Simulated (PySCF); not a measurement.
Level of theory: PBE-D3(BJ)/def2-TZVP // B3LYP-D3(BJ)/def2-SVP run with PySCF 2.14.0. Isolated molecules, 0 K electronic values unless said otherwise. One relaxed conformer stands for a flexible species; it need not be the lowest. Excitations are Tamm–Dancoff values on a coarser integration grid. The basis has no diffuse functions, so Rydberg states are missing or too high.

Reference species (SMILES): `[SiH3]c1ccc(C(C=C)=C)cc1` (C–C–C–C torsion -170°, C–C–C–C torsion -127°) (neutral, multiplicity 1).

```yaml
T1 excitation (TDA): 3.02 eV
brightest of the four lowest singlets (TDA): 4.42 eV
```

Changed species: `[SiH3]/C(c1ccccc1)=C\C=C` (C–C–C–C torsion -178°, Si–C–C–C torsion -142°).

What does the change do to the T1 excitation (TDA) and brightest of the four lowest singlets (TDA)?

the T1 excitation (TDA) falls by 0.44 eV, to 2.58 eV; the brightest of the four lowest singlets (TDA) decreases by 0.31 eV, to 4.11 eV.
